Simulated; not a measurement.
Species: Th4+. Configuration: [Rn] (the NIST ground configuration). Calculated with a radial shooting solver on a logarithmic mesh with Libxc functionals: scalar-relativistic Kohn-Sham, r2SCAN, spin-polarised, spherical densities, finite nucleus; meta-GGA in the generalised Kohn-Sham scheme; Fermi nuclear charge, rms radius 5.7848 fm.

Unscreened Slater integrals over Kohn-Sham orbitals (hartree). They are taken over the spin-up orbitals.

\begin{tabular}{lr}
integral & value \\ \hline
F0(6p,6p) & 0.49734 \\
F2(6p,6p) & 0.27452 \\
F0(6p,6s) & 0.53513 \\
G1(6p,6s) & 0.34176 \\
F0(6p,5d) & 0.60113 \\
F2(6p,5d) & 0.20753 \\
G1(6p,5d) & 0.064370 \\
G3(6p,5d) & 0.061212 \\
F0(6s,6s) & 0.58856 \\
F0(6s,5d) & 0.69068 \\
G2(6s,5d) & 0.12236 \\
F0(5d,5d) & 0.96911 \\
F2(5d,5d) & 0.51426 \\
F4(5d,5d) & 0.34979 \\
\end{tabular}

The run behind this took 0.27 s of wall time on one thread (processor not recorded).
